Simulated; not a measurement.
Reaction (ligand exchange at a B–C bond): `BC[SiH2]O` + `N[SiH](F)F` → `BN[SiH](F)F` + `C[SiH2]O`

Program: an electronic-structure code. Geometries: PBE0-D4/def2-TZVP. ΔE: electronic, gas phase. CBS: MP2 limit from def2 TZ/QZ plus the TZ coupled-cluster correction, frozen cores. This one scheme is used for every species. DFT in def2-TZVPP. B3LYP here is the variant with VWN-RPA as its local correlation; programs differ in this. HSE06 is defined as in plane-wave codes. One conformer a species, not always the lowest.

Is it downhill or uphill in electronic energy at CCSD(T)/CBS, and by how much? (Estimate.)

The calculation gave: Downhill: ΔE = -27.6 kcal/mol.

What do these levels give: PBE-D4, revPBE-D4, B3LYP-D4, r2SCANh-D4, HSE06-D4, ωB97X-V, ωB97M-V, r2SCAN, B3LYP, CAM-B3LYP, MP2/def2-SVP, HF/def2-TZVPP? (An estimate is asked.)

Computed: PBE-D4 -27.2, revPBE-D4 -27.0, B3LYP-D4 -28.3, r2SCANh-D4 -27.3, HSE06-D4 -27.1, ωB97X-V -27.5, ωB97M-V -27.6, r2SCAN -27.3, B3LYP -28.4, CAM-B3LYP -28.7, MP2/def2-SVP -31.5, HF/def2-TZVPP -28.4 kcal/mol.

Largest T1 diagnostic among the species: 0.012.

Leaving LDA and LC-ωPBE aside and taking each functional with its dispersion term where it has one, the values, not all of them listed here, spread over 1.6 kcal/mol, from CAM-B3LYP-D4 to revPBE-D4. At CCSD(T), def2-SVP lies −4.1 kcal/mol from the extrapolated value and def2-TZVPP −0.5 kcal/mol.

Wall-clock times of runs on species here (7 to 11 atoms): revPBE-D4/def2-TZVPP single point (4 runs), 1.6 to 3.1 s each; PBE0-D4/def2-TZVP vibrational analysis (4 runs), 71 s to 2.2 min each. They ran on 2 threads of various AMD EPYC and Intel Xeon processors (where recorded). Some hosts were shared, so the times are rough. The program was a development build.
